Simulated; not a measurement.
Calculated with a radial shooting solver on a logarithmic mesh with Libxc functionals: scalar-relativistic Kohn-Sham, PBE, spin-unpolarised, spherical densities, finite nucleus; Fermi nuclear charge, rms radius of each element as measured or else 0.836 A^(1/3) + 0.57 fm. Response by self-consistent Sternheimer equations with the Hartree and adiabatic LDA kernel, the relativistic mass of each level held fixed and spin-orbit coupling left out. For heavy and open-shell atoms this level of theory can miss by tens of per cent. Estimate the static dipole polarisabilities of Sn+ ([Kr] 4d10 5s2 5p1) and Rn+ ([Hg] 6p5) and the C6 coefficients of the three pairs.

Answer. alpha = 27.36 and 22.70 bohr^3; C6 = 211.0 (Sn+-Sn+), 217.6 (Sn+-Rn+), 232.3 (Rn+-Rn+) hartree bohr^6.

Timing: of two timed runs behind this, the shorter took 1.9 s of wall time and the longer 2 s, on one thread (processor not recorded).
